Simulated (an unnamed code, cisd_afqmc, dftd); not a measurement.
Species: NaF, charge 0, singlet. NaF (SMILES [F][Na]).
B3LYP-D3(BJ)/def2-TZVP minimum from the unnamed code:
```
Na
F 1 1.9271
```
Charge 0, spin multiplicity 1.

Property: enthalpy of formation at 298 K (by atomisation, with harmonic B3LYP-D3(BJ) thermal terms and the atoms' measured values of the G2/97 table; no spin-orbit terms), in kJ/mol. UHF or UKS for unpaired electrons; spin-orbit terms are left out. Correlated methods leave the cores frozen. No relativity. The Monte Carlo rows (phaseless AFQMC, CISD trial, step 0.005/hartree) carry one-sigma bars that omit the constraint's bias. Outlying blocks are dropped, and bars are widened where a walk drifts. Over all cases where full CI ran beside it in this data, AFQMC minus full CI had a median of +0.1 mEh and passed +0.4 mEh in a tenth of the cases. CBS(X,Y): correlation extrapolated as X^-3, Hartree-Fock from the larger set. A bracket is a step between two methods taken in the basis named. Full CI freezes restricted core orbitals, also for open shells; the composite that ends in it estimates full CI at the basis-set limit. Where a partner has so few electrons that a lower coupled-cluster level is exact, that level stands in.

```json
[
 {"level": "B3LYP/def2-TZVPD", "program": "unnamed code", "enthalpy of formation at 298 K (kJ/mol)": "-277.0", "difference against the last row": "19.9"},
 {"level": "PBE0-D4/def2-TZVPD", "program": "unnamed code + dftd4", "enthalpy of formation at 298 K (kJ/mol)": "-263.2", "difference against the last row": "33.7"},
 {"level": "PBE0/def2-TZVPD", "program": "unnamed code", "enthalpy of formation at 298 K (kJ/mol)": "-262.4", "difference against the last row": "34.5"},
 {"level": "CAM-B3LYP-D3(BJ)/def2-TZVPD", "program": "unnamed code + dftd3", "enthalpy of formation at 298 K (kJ/mol)": "-287.4", "difference against the last row": "9.5"},
 {"level": "CAM-B3LYP/def2-TZVPD", "program": "unnamed code", "enthalpy of formation at 298 K (kJ/mol)": "-286.8", "difference against the last row": "10.1"},
 {"level": "wB97X-V/def2-TZVPD", "program": "unnamed code", "enthalpy of formation at 298 K (kJ/mol)": "-286.1", "difference against the last row": "10.8"},
 {"level": "CCSD/def2-SVP", "program": "unnamed code", "enthalpy of formation at 298 K (kJ/mol)": "-223.1", "difference against the last row": "73.8"},
 {"level": "CCSDT(Q)/def2-TZVPP", "program": "unnamed code", "enthalpy of formation at 298 K (kJ/mol)": "-265.6", "difference against the last row": "31.3"},
 {"level": "CCSDT(Q)/def2-QZVPP", "program": "unnamed code", "enthalpy of formation at 298 K (kJ/mol)": "-284.9", "difference against the last row": "12.0"},
 {"level": "CCSDTQ/def2-TZVPP", "program": "unnamed code", "enthalpy of formation at 298 K (kJ/mol)": "-265.5", "difference against the last row": "31.4"},
 {"level": "FCI/def2-SVP", "program": "unnamed code", "enthalpy of formation at 298 K (kJ/mol)": "-227.4", "difference against the last row": "69.5"},
 {"level": "CCSD(T)/CBS(def2-TZVPP,def2-QZVPP) + [AFQMC/CISD - CCSD(T)]/def2-TZVPP", "program": "unnamed code + cisd_afqmc", "enthalpy of formation at 298 K (kJ/mol)": "-297.2 ± 0.9", "difference against the last row": "-0.3"},
 {"level": "CCSD(T)/CBS(def2-TZVPP,def2-QZVPP) + [CCSDT(Q) - CCSD(T)]/def2-TZVPP + [CCSDTQ - CCSDT(Q)]/def2-SVP", "program": "unnamed code", "enthalpy of formation at 298 K (kJ/mol)": "-297.1", "difference against the last row": "-0.2"},
 {"level": "CCSD(T)/CBS(def2-TZVPP,def2-QZVPP) + [CCSDT(Q) - CCSD(T)]/def2-QZVPP + [FCI - CCSDT(Q)]/def2-SVP", "program": "unnamed code", "enthalpy of formation at 298 K (kJ/mol)": "-296.9", "difference against the last row": "0.0"}
]
```
